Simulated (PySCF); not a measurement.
Species: Y(NH2)3 (singlet state).
SMILES: `[NH2][Y]([NH2])[NH2]`

The closed-shell ground state was solved at several levels (PySCF, density fitting, gas phase). Geometry: PBE0-D3(BJ)/def2-SVP; no solvent, vibrations or thermal averaging. Atoms past krypton carry effective core potentials; spin–orbit coupling is left out.

| level | basis functions | total energy (Eh) | HOMO (eV) | LUMO (eV) | gap (eV) | dipole (D) |
| --- | --- | --- | --- | --- | --- | --- |
| PBE0/pcSseg-1 (def2-TZVP on Y) | 121 | -206.0741 | -6.22 | -1.08 | 5.14 | 0.04 |
| B3LYP/def2-SVPD | 142 | -206.2017 | -6.16 | -1.49 | 4.67 | 0.04 |

Estimate the row for wB97X-D/pcSseg-1 (def2-TZVP on Y), a basis of 121 functions; the other rows only guide the guess.

Total energy -206.2405 Eh, HOMO -8.13 eV, LUMO 0.52 eV, gap 8.65 eV, dipole 0.04 D.

Over all these levels, which gives the widest orbital gap and which the narrowest?

wB97X-D/pcSseg-1 (def2-TZVP on Y) (range-separated hybrid) has the widest, 8.65 eV, and B3LYP/def2-SVPD (global hybrid, 20 % exact exchange) the narrowest, 4.67 eV. Functional and basis both differ between the two, so the spread mixes both effects.

How far do the dipole and the HOMO energy spread over the levels?

The dipole runs from 0.04 to 0.04 D (mean 0.04 D) and the HOMO from -8.13 to -6.16 eV.

Note: wB97X-D ran without an empirical dispersion term, which enters the total energy and its gradient alone.

Wall times with 10 atoms in the input: PBE0/pcSseg-1 Y:def2-TZVP NMR shielding, 12 s; wB97X-D/pcSseg-1 Y:def2-TZVP NMR shielding, 16 s; TDDFT B3LYP/def2-SVPD, 97 s. They ran on one thread (processor not recorded). Each time covers all that its run computed.
